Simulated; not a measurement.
Reactions of `O[SiH](F)S[SiH2]F`.

Program: an electronic-structure code. Geometries: PBE0-D4/def2-TZVP. ΔE: electronic, gas phase. CCSD(T)/CBS adds triple-zeta CCSD(T) − MP2 to the extrapolated MP2 energy (def2 sets, frozen cores). This one scheme is used for every species, atoms too. For atomizations the MP2-based limit and the directly extrapolated one differ by several kJ/mol either way, and by 10 to 25 for some Ge, Se and Sn compounds, so smaller differences from it don't rank the levels. No spin–orbit coupling; open shells (•) take unrestricted orbitals. Spin–orbit coupling would lower the free atoms: a little for F, O, S, Si. For Ga, Ge outer-core shells are correlated without core-valence functions, so the limit isn't a true one: a few kJ/mol of doubt a bond, and 10 to 20 or more in all where bonds break to atoms. Scalar relativity is left out up to krypton. Each species was taken in one conformer, which may not be the lowest.

```
                                                                         reaction  CCSD(T)/CBS(def2) (kJ/mol)
                            `O[SiH](F)S[SiH2]F` + H–F → `F[SiH2]S[SiH](F)F` + H₂O                           ?
                                    `O[SiH](F)S[SiH2]F` → `O[SiH](F)S` + `F[SiH]`                         276
                                        `O[SiH](F)S[SiH2]F` → `O[SiH2]S[SiH](F)F`                           5
                              `O[SiH](F)S[SiH2]F` → 2 F• + 4 H• + O• + S• + 2 Si•                           ?
                            `O[SiH](F)S[SiH2]F` + H–F → `F[SiH2]F` + `O[SiH](F)S`                         -77
            `O[SiH](F)S[SiH2]F` + `BN[SiH3]` → `BN([SiH3])[SiH2]F` + `O[SiH](F)S`                           ?
          `O[SiH](F)S[SiH2]F` + `N[SiH](O)F` → `O[SiH](F)N[SiH2]F` + `O[SiH](F)S`                          -3
                                `O[SiH](F)S[SiH2]F` → `[OH]`• + `F[SiH]S[SiH2]F`•                         577
           `O[SiH](F)S[SiH2]F` + `[OH][GeH3]` → `F[SiH2][O][GeH3]` + `O[SiH](F)S`                         -59
`O[SiH](F)S[SiH2]F` + `[BH2][GaH][CH3]` → `[BH2][GaH][CH2][SiH2]F` + `O[SiH](F)S`                          48
```

(1) Fill in the missing values. (An estimate is asked.)

Largest T1 diagnostic: 0.015, for `F[SiH]`.

Answers

(1) The program gave: `O[SiH](F)S[SiH2]F` + H–F → `F[SiH2]S[SiH](F)F` + H₂O: -32.1 kJ/mol; `O[SiH](F)S[SiH2]F` → 2 F• + 4 H• + O• + S• + 2 Si•: +3769.1 kJ/mol; `O[SiH](F)S[SiH2]F` + `BN[SiH3]` → `BN([SiH3])[SiH2]F` + `O[SiH](F)S`: +11.7 kJ/mol.

Wall-clock times of runs on species here (2 to 12 atoms): PBE0-D4/def2-TZVP relaxation (18 runs), 0.76 s to 2.2 min each on 2 to 4 threads, plus one NVIDIA H100 GPU for one of the runs; PBE0-D4/def2-TZVP vibrational analysis (13 runs), 0.8 s to 2.4 min each on 2 to 4 threads. They ran on various AMD EPYC, Arm Neoverse and Intel Xeon processors (where recorded). Some hosts and some GPUs were shared, so the times are rough. The program was a development build.
